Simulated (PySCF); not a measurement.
Members of one family of related compounds. Theory: PySCF, TDDFT wB97X-D/def2-SVPD, vertical, gas phase, core orbitals frozen in the response. Geometries: PBE0-D3(BJ)/def2-SVP; one conformer of each isolated species. Triplets are in the Tamm–Dancoff approximation. 'Strongest' means the level of largest summed f among the lowest 10 singlets; it needn't be the same kind of state in each. Relativistic effects are left out although some hold elements past zinc.

**Question.** Rank by computed lowest singlet excitation energy, highest first.
A. `CC[C@H]1CC[O+]([GaH3-])C1`
B. `C/N=C/[C@@H]1CC[O+]([GaH3-])C1`
C. `FB(F)[C@@H]1CC[O+]([GaH3-])C1`
D. `CS[C@@H]1CC[O+]([GaH3-])C1`

**Answer.** C (6.81 eV), A (6.50 eV), D (5.53 eV), B (5.18 eV).

| SMILES | S1 (eV) | f (S1) | LUMO (eV) | first f ≥ 0.01 (nm) | T1 (eV) | strongest (eV) | S1 mainly |
| --- | --- | --- | --- | --- | --- | --- | --- |
| FB(F)[C@@H]1CC[O+]([GaH3-])C1 | 6.81 | 0.109 | 1.14 | 182 | 6.15 | 7.68 | H→L (90%) |
| CC[C@H]1CC[O+]([GaH3-])C1 | 6.50 | 0.002 | 1.79 | 169 | 6.18 | 8.60 | H→L (60%) |
| CS[C@@H]1CC[O+]([GaH3-])C1 | 5.53 | 0.000 | 1.57 | 191 | 5.12 | 7.36 | H→L (40%) |
| C/N=C/[C@@H]1CC[O+]([GaH3-])C1 | 5.18 | 0.001 | 1.16 | 171 | 4.45 | 7.50 | H-2→L (89%) |

H and L stand for HOMO and LUMO.

- `FB(F)[C@@H]1CC[O+]([GaH3-])C1`: Löwdin shares by element: HOMO carbon 19% or more, hydrogen 15% or more, gallium 13%, boron 13% (atoms not listed hold the other 40%); LUMO gallium 39%, hydrogen 26% or more (atoms not listed hold the other 35%).
- `CC[C@H]1CC[O+]([GaH3-])C1`: Löwdin shares by element: HOMO hydrogen 50% or more, gallium 36%, oxygen 7%; LUMO gallium 28%, carbon 15% or more, oxygen 6% (atoms not listed hold the other 51%).
- `CS[C@@H]1CC[O+]([GaH3-])C1`: Löwdin shares by element: HOMO sulfur 68%, carbon 19% or more; LUMO gallium 24%, sulfur 19%, carbon 6% or more, hydrogen 6% or more (atoms not listed hold the other 46%).
- `C/N=C/[C@@H]1CC[O+]([GaH3-])C1`: Löwdin shares by element: HOMO hydrogen 51% or more, gallium 36%; LUMO carbon 38% or more, nitrogen 33%, hydrogen 6% or more (atoms not listed hold the other 23%).


Run times: 4 timed runs behind this (TDDFT wB97X-D/def2-SVPD; inputs of 19 to 23 atoms) took 7.9 to 15 min of wall time each, on one thread of Arm Neoverse V2. The hosts were shared with other jobs, which can slow a run.
